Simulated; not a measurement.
Start from `COB(N)O[SiH3]` and change one atom or group to get `COB(N)OC`.

PBE0-D4/def2-TZVP geometries, multiplicity 1. Each molecule was computed in one conformer, which needn't be the lowest.

| property | `COB(N)O[SiH3]` |
| --- | --- |
| LUMO energy (PBE0/def2-TZVPP) / eV | 0.22 |
| LUMO energy (PBE/def2-TZVPP) / eV | -0.62 |
| size of the dipole moment (ωB97M-V/def2-TZVPP) / D | 0.67 |
| HOMO–LUMO gap (ωB97M-V/def2-TZVPP) / eV | 11.61 |
| HOMO–LUMO gap (PBE/def2-TZVPP) / eV | 5.33 |
| LUMO energy (B3LYP/def2-TZVPP) / eV | -0.01 |

(1) Give the same properties after the change, and the shifts. (Estimate.)

Results:

(1) The calculation gave: 
```tsv
property	`COB(N)OC`	shift
LUMO energy (PBE0/def2-TZVPP) / eV	0.93	0.71
LUMO energy (PBE/def2-TZVPP) / eV	0.13	0.75
size of the dipole moment (ωB97M-V/def2-TZVPP) / D	1.66	0.99
HOMO–LUMO gap (ωB97M-V/def2-TZVPP) / eV	11.94	0.33
HOMO–LUMO gap (PBE/def2-TZVPP) / eV	5.97	0.64
LUMO energy (B3LYP/def2-TZVPP) / eV	0.58	0.59
```

With PBE0 the HOMO rises by 0.11 eV and the LUMO rises by 0.71 eV, so the gap widens by about 0.60 eV. PBE moves the HOMO by 0.12 eV and ωB97M-V by 0.11 eV. Dipoles are sizes alone; their direction can turn.

B3LYP here is the variant with VWN-RPA as its local correlation; programs differ in this.

Positive LUMOs are unbound, so they and the gaps depend on the basis.

Wall times of runs on species here (14 atoms): PBE0-D4/def2-TZVPP single point (2 runs), 2 to 3.2 s each on 2 to 8 threads, plus one NVIDIA H100 GPU for one of the runs; PBE0-D4/def2-TZVP vibrational analysis, 2.2 min on 8 threads. They ran on AMD EPYC 7R13 or Arm Neoverse V1. The hosts and some GPUs were shared with other jobs. The program was a development build.
